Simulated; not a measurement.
A geometry optimisation was started from the structure below. [GeH3]−, start shape: trigonal planar.

```xyz
4

Ge     0.0000     0.0000     0.0000
H      1.5504     0.0000     0.0000
H     -0.7752     1.3427     0.0000
H     -0.7752    -1.3427     0.0000
```
Charge -1, spin multiplicity 1.

Question: Describe the outcome of relaxing it with frozen-core MP2/def2-TZVPD, restricted as run.

Answer: After 3 energy evaluations the energy has fallen by 0.60 kcal/mol and the intended bonds are there, in a shape that is trigonal planar. The end point (D3h): first-order saddle, 992i cm⁻¹. The lowest imaginary mode moves mainly H2, H3, H4. The symmetry of the start probably held the run here.
Displaced along the imaginary mode, the structure relaxes by a further 34.2 kcal/mol and now the bonds are those of the previous point, in a shape that is pyramidal, angles summing to 280° (now against before: Ge–H 1.60 against 1.52 Å; sorted bond angles differing by up to 27°). The end point (C3v): minimum.

Final distances Ge1–H2 1.598 Å, Ge1–H3 1.598 Å, Ge1–H4 1.598 Å; angles at Ge1 93, 93, 93°.

Bonds are judged by distance (1.2 times the sum of covalent radii, 1.32 for bridging hydrogen, 1.5 where pieces are held stiffly; atoms across a flat four-ring of two O, N, S or halogen bridges, and doubly bridged s-block atoms, are not joined).

The first relaxation and Hessian took about 19 core-seconds (a rough figure).
